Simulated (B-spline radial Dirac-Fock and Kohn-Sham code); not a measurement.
**How the levels of mendelevium move as electrons are removed**

The computed values come from a B-spline atomic structure program: ΔSCF Dirac-Fock with Breit, self-energy and vacuum polarisation, finite nucleus, configuration average. Each ion is free and in its tabulated ground configuration. Electron correlation is not included.

Reference: Md, [Rn] 5f13 7s2, with L1 28401.1 eV, L2 27441.9 eV, N2 1830.1 eV, N3 1432.5 eV, O6,7 8.41 eV, Kα1 (K-L3) 124166.3 eV, Kβ1 (K-M3) 139959.3 eV, Lα1 (L3-M5) 16736.7 eV. Shifts from it, in eV (a dash: the subshell is empty, belongs to an open shell averaged over j, or its hole state is left out as unreliable):

| ion | configuration | L1 | L2 | N2 | N3 | O6,7 | Kα1 | Kβ1 | Lα1 |
| --- | --- | --- | --- | --- | --- | --- | --- | --- | --- |
| Md⁺ | [Rn] 5f13 7s1 | +7.4 | +7.4 | +7.4 | +7.4 | +7.3 | +0.02 | +0.04 | +0.02 |
| Md²⁺ | [Rn] 5f13 | +15.8 | +15.9 | +15.8 | +15.8 | +15.7 | +0.09 | +0.13 | +0.04 |
| Md³⁺ | [Rn] 5f12 | +34.0 | +33.9 | +34.2 | +34.2 | +32.3 | -0.33 | -0.62 | -0.26 |
| Md⁴⁺ | [Rn] 5f11 | +53.8 | +53.6 | +54.4 | +54.3 | +50.2 | -0.79 | -1.46 | -0.60 |
| Md⁵⁺ | [Rn] 5f10 | +75.1 | +74.8 | +75.9 | +75.8 | +69.2 | -1.30 | -2.36 | -0.96 |
| Md⁶⁺ | [Rn] 5f9 | +97.7 | +97.4 | +98.8 | +98.7 | +89.2 | -1.85 | -3.33 | -1.35 |

Over this range L1 (2s) moves by +97.7 eV and Kα1 by -1.8 eV: a line is a difference of two levels that shift in the same direction.
